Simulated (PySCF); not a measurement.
TDDFT excited states: CHCuOS

Compound: Cu(CO)(SH), CHCuOS (singlet state).
Geometry (PBE0-D3(BJ)/def2-SVP, Å), atoms numbered from 1 in this order:
```xyz
5
CHCuOS angstrom
Cu     0.230    0.093   -0.082
C      0.231    0.105    1.744
O      0.222    0.109    2.874
S      0.283    0.102   -2.221
H     -0.967   -0.409   -2.316
```

Method: TDDFT wB97X-D/def2-SVPD, vertical, gas phase, core orbitals frozen in the response (PySCF).

```csv
state,E (eV),E (kJ/mol),λ (nm),f,symmetry,"main configurations (H = HOMO, L = LUMO)"
S1,3.37,325,367.9,0.0001,–,H→L (94%)
S2,3.85,372,321.9,0.099,A′,H→L+1 (92%)
S3,4.18,404,296.3,0.027,A′,"H-1→L (77%), H-2→L (15%)"
S4,4.22,407,293.8,0.018,A″,"H-1→L+1 (79%), H-2→L+1 (13%)"
S5,5.00,483,247.7,0.0001,–,"H-4→L (68%), H-3→L+1 (25%)"
S6,5.01,483,247.7,0.0005,–,"H-3→L (52%), H-4→L+1 (32%), H-5→L (14%)"
S7,5.13,495,241.8,0.0000,–,"H-2→L+1 (54%), H-5→L+1 (20%), H-7→L+1 (14%)"
S8,5.21,503,238.0,0.0000,–,"H-3→L+1 (54%), H-4→L (30%), H-5→L+1 (13%)"
S9,5.21,503,237.9,0.0042,A′,"H-4→L+1 (66%), H-3→L (22%), H-5→L (9%)"
S10,5.35,516,231.7,0.099,A″,"H→L+2 (82%), H→L+3 (9%)"
S11,5.37,518,230.9,0.054,A′,"H-2→L (57%), H-6→L+1 (16%), H-1→L (10%)"
S12,5.50,531,225.3,0.0003,–,H-6→L (77%)
S13,5.53,534,224.2,0.0053,A′,"H-5→L (48%), H-3→L (16%), H-6→L+1 (16%)"
S14,5.58,539,222.1,0.0029,A″,"H-5→L+1 (47%), H-2→L+1 (13%), H-1→L+1 (13%)"
S15,6.38,615,194.5,0.0026,A′,"H-1→L+2 (56%), H-6→L+1 (23%)"
```

Triplets (Tamm–Dancoff): T1 3.29 eV, H→L+1 (92%); T2 3.33 eV, H→L (93%); T3 3.96 eV, H-1→L (72%), H-2→L (17%); T4 4.02 eV, H-1→L+1 (72%), H-2→L+1 (17%).

The lowest singlet comes at 368 nm (325 kJ/mol) in the ultraviolet; it is dark (f under 0.0005); its leading configuration is HOMO→LUMO (94%). The largest oscillator strength of a single state is 0.099. S5/S6 and S8/S9 lie within about 0.01 eV of each other in each set. For S1 the Löwdin share of copper is 9% in HOMO and 21% in LUMO. Orbital energies (eV): HOMO-3 -11.59, HOMO-2 -11.14, HOMO-1 -9.36, HOMO -8.22, LUMO -0.89, LUMO+1 -0.80, LUMO+2 1.32. The listed states span 3.01 eV. Weighted by f, the mean energy of these states is 4.72 eV. No computed singlet lies in the visible range (380 to 750 nm); the lowest, at 368 nm, stands 0.11 eV above its violet end (3.26 eV). Symmetry labels in Cs follow from the direction of the transition dipole and are given only for states with f of 0.002 or more. The window holds the lowest 15 singlets.

Run time: the TDDFT wB97X-D/def2-SVPD run behind this (5 atoms in its input) needed 9.2 s of wall time on one thread (processor not recorded).
